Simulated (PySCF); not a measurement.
Ga(H)2(OH)(PH3) (GaH6OP), SMILES P.[GaH2][OH] (of its parts, which are bonded in the computed structure), neutral, multiplicity 1. Atoms are numbered in the order given.

```xyz
9

Ga    -0.6053    -0.0475     0.6458
H     -0.0434    -0.9871     1.7791
H     -1.9776    -0.1994    -0.0971
O      0.0772     1.6406     0.5360
H      0.7704     1.8151     1.1846
P      1.0025    -0.6840    -1.4198
H      2.3671    -0.3652    -1.1920
H      0.7819     0.2101    -2.4984
H      1.2116    -1.8651    -2.1867
```
Charge 0, spin multiplicity 1.

Geometry optimised at B3LYP-D3(BJ)/def2-SVP. The structure was generated by enumeration; whether it is a known compound was not checked.

The numbers are results of CAM-B3LYP/def2-TZVPD run with PySCF, not measurements.

Computed frontier levels, gap, dipole moment and polarisability:
```
Item                                                                                                            Value
---------------------------------------------------------------------------------------------  ----------------------
highest occupied level                                                                                       -9.19 eV
lowest empty level                                                                                            0.35 eV
orbital gap                                                                                                   9.54 eV
dipole moment                                                                                                  3.42 D
quadrupole, principal values (traceless, Buckingham form, about the centre of nuclear charge)   -8.35, 0.80, 7.55 D·Å
mean static polarisability                                                                       67.4 bohr³ (9.99 Å³)
polarisability, principal values                                                               61.8, 62.4, 78.1 bohr³
```
